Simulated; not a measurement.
A set of 12 reactions (group exchange), with CCSD(T)/CBS values in kJ/mol:

```csv
reaction,ΔE
`C[SiH](N)Br` + `O[SiH3]` → `C[SiH](N)[SiH2]O` + HBr,130.4
`CB(Cl)CBr` + `O/C=C\Cl` → `CB(Cl)Cl` + `O/C=C\CBr`,-98.6
`B[NH][GaH2]` + `C=C(C)O` → `C/C(O)=[CH]/[GaH2]` + `BN`,23.7
`C[Se][Ti]([OH])([F])[Cl]` + `BB[SiH2]F` → `BB(C)[SiH2]F` + `[OH][Ti]([F])([Cl])[SeH]`,-40.7
`O[Si](O)(O)[TeH]` + `C[BH][GaH2]` → `C[B]([GaH2])[TeH]` + `O[SiH](O)O`,-34.7
`[CH3][SbH2]` + `NCSCO` → `[CH3][SbH][CH2]N` + `OCS`,3.8
`BC(Cl)CC` + `CC(O)Cl` → `BC(C)Cl` + `CCC(O)Cl`,-2.1
`C[CH2][In]([OH])[OH]` + `CCO[SiH3]` → `CCCO[SiH3]` + `[CH3][In]([OH])[OH]`,-14.6
`CBC[SiH2]O` + `CC(F)F` → `O[SiH2]C(F)F` + `CBCC`,84.7
`F[Si](F)(O[SiH3])O[SiH3]` + `C=CCl` → `F[SiH](F)O[SiH3]` + `C=C(Cl)O[SiH3]`,195.1
`N[CH2][SnH3]` + `C=C` → `C=C[CH2][SnH3]` + NH₃,-68.1
`[NH2][In]([OH])[C](=O)O` + `CCC` → `CCCC(=O)O` + `[NH2][InH][OH]`,-6.6
```

Isolated molecules relaxed with PBE0-D4/def2-TZVP; ΔE leaves out vibrations. CBS: MP2 limit from def2 TZ/QZ plus the TZ coupled-cluster correction, frozen cores. This one scheme is used for every species. Double bonds are as drawn, so ΔE can hold a change between cis and trans. Functionals use def2-TZVPP. def2 core potentials past Kr. For Br, Ga, In, Sb, Se, Sn, Te, Ti outer-core shells are correlated without core-valence functions, which leaves a few kJ/mol of doubt a bond. Scalar relativity is left out up to krypton. One conformer a species, not always the lowest. Close contacts that the SMILES don't draw, and that count in the energies: Cl···B 2.13 Å in `BC(Cl)CC`; Cl···B 2.13 Å in `BC(C)Cl`.

**Question.** Give the mean, mean absolute and largest difference (level minus CCSD(T)/CBS, kJ/mol) for: r2SCAN-D4, PBE0-D4, ωB97X-V, ωB97M-V, PBE, r2SCAN, MP2/def2-TZVPP, CCSD/def2-TZVPP, CCSD(T)/def2-TZVPP, HF/def2-QZVPP, SCS-MP2/def2-QZVPP, HF/CBS(def2), MP2/CBS(def2), CCSD/CBS(def2). (An estimate is asked.)

**Answer.** The program gave:
```json
{"level": "r2SCAN-D4", "mean": "-1.4", "mean absolute": "4.5", "largest": "-11.9"}
{"level": "PBE0-D4", "mean": "-2.4", "mean absolute": "5.2", "largest": "-15.4"}
{"level": "ωB97X-V", "mean": "-0.3", "mean absolute": "5.0", "largest": "12.7"}
{"level": "ωB97M-V", "mean": "0.0", "mean absolute": "4.3", "largest": "12.8"}
{"level": "PBE", "mean": "-3.2", "mean absolute": "8.5", "largest": "-30.5"}
{"level": "r2SCAN", "mean": "-1.2", "mean absolute": "4.4", "largest": "-12.7"}
{"level": "MP2/def2-TZVPP", "mean": "-0.4", "mean absolute": "3.0", "largest": "6.7"}
{"level": "CCSD/def2-TZVPP", "mean": "0.5", "mean absolute": "2.5", "largest": "4.7"}
{"level": "CCSD(T)/def2-TZVPP", "mean": "-0.4", "mean absolute": "1.9", "largest": "-5.1"}
{"level": "HF/def2-QZVPP", "mean": "6.5", "mean absolute": "11.2", "largest": "24.4"}
{"level": "SCS-MP2/def2-QZVPP", "mean": "1.4", "mean absolute": "2.1", "largest": "9.7"}
{"level": "HF/CBS(def2)", "mean": "6.5", "mean absolute": "11.2", "largest": "24.5"}
{"level": "MP2/CBS(def2)", "mean": "0.0", "mean absolute": "3.2", "largest": "11.8"}
{"level": "CCSD/CBS(def2)", "mean": "1.0", "mean absolute": "2.1", "largest": "5.7"}
```

The largest T1 diagnostic in the set is 0.023, for `[OH][Ti]([F])([Cl])[SeH]` (customary mark 0.02).

CCSD(T)/CBS is a level of theory with its own doubt, and the functionals carry their triple-zeta basis error, so these figures describe this set and don't rank the functionals.

Wall-clock times of runs on species here (2 to 15 atoms): PBE0-D4/def2-TZVPP single point (48 runs), 0.46 to 7.5 s each on 2 to 4 threads, plus one NVIDIA H100 GPU for 3 of the runs; wB97X-V/def2-TZVPP single point (48 runs), 1.1 to 17 s each on 2 to 4 threads, plus one NVIDIA H100 GPU for 3 of the runs; wB97M-V/def2-TZVPP single point (48 runs), 1.5 to 24 s each on 2 to 4 threads, plus one NVIDIA H100 GPU for 3 of the runs; CCSD(T)/def2-QZVPP single point (7 runs), 6 to 41 s each on 2 to 4 threads, plus one NVIDIA H100 GPU for 3 of the runs; PBE0-D4/def2-TZVP relaxation (48 runs), 2.4 s to 2.7 min each on 2 to 4 threads, plus one NVIDIA H100 GPU for 6 of the runs; PBE0-D4/def2-TZVP vibrational analysis (34 runs), 3.5 s to 13 min each on 2 to 4 threads, plus one NVIDIA H100 GPU for one of the runs. They ran on various AMD EPYC, Arm Neoverse and Intel Xeon processors (where recorded). Some hosts and some GPUs were shared, so the times are rough. The program was a development build.
